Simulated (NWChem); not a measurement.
Species: AlH$_{5}$S; SMILES of its parts S.[AlH3]

```xyz
7

Al     0.0202    -1.3781     0.0000
H      0.8064    -1.5461     1.3784
H      0.8064    -1.5461    -1.3784
H     -1.5670    -1.5628     0.0000
S      0.0819     1.2263     0.0000
H     -0.8093     1.4748     0.9827
H     -0.8093     1.4748    -0.9827
```
Atoms are numbered in this order, from 1.

Coordinates come from a B3LYP/6-31G* (spherical d) optimisation.

Symmetry labels are those of Cs in the frame above (b1 and b2, or b-type labels, depend on it).

**Question.** List the 6 lowest vertical singlet excitations from PBE/6-31+G* (spherical d), full TDDFT (NWChem).

**Answer.** 
```
state  energy (eV)  oscillator strength  symmetry  leading excitation (squared amplitude)
-----  -----------  -------------------  --------  --------------------------------------
S1            5.00                0.004        a'                      HOMO → LUMO (0.99)
S2            5.06                0.004        a"                    HOMO−1 → LUMO (0.98)
S3            5.11                0.001        a"                    HOMO → LUMO+1 (0.98)
S4            5.22                0.020        a'                  HOMO−1 → LUMO+1 (0.99)
S5            6.09                0.013        a'                    HOMO → LUMO+2 (0.99)
S6            6.14                0.006        a"                  HOMO−1 → LUMO+2 (0.98)
```
